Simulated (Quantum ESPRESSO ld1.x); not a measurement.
Task: These are the eigenvalues of the occupied orbitals of an atom or ion with whole-number occupations (hartree). All-electron calculation, scalar-relativistic Kohn-Sham, revPBE, spin-unpolarised, spherical densities, point nucleus. Program: ld1.x of Quantum ESPRESSO 7.5.

| orbital | eigenvalue |
|---|---|
| 1s | -5065.93 |
| 2s | -1030.22 |
| 2p | -847.722 |
| 3s | -318.703 |
| 3p | -268.660 |
| 3d | -230.206 |
| 4s | -131.883 |
| 4p | -114.658 |
| 4d | -99.6105 |
| 4f | -85.3749 |

Which element is it, and in what charge state? The configuration may be excited.

Result: Z = 98, californium, charge +46: Cf46+ in [Kr] 4d10 4f6. The list shows which subshells hold electrons but not how many an open one holds; the 1s level, -5065.9 hartree, gives Z - s = 100.7 by -(Z - s)^2/2, which with screening and relativity narrows Z to a few neighbours, and the depths of the outer levels then fix element, charge and occupations together.

Timing: the calculation behind this needed 0.81 s of wall time on one thread of Intel Xeon at 2.6 GHz. The host was shared, so the time is rough.
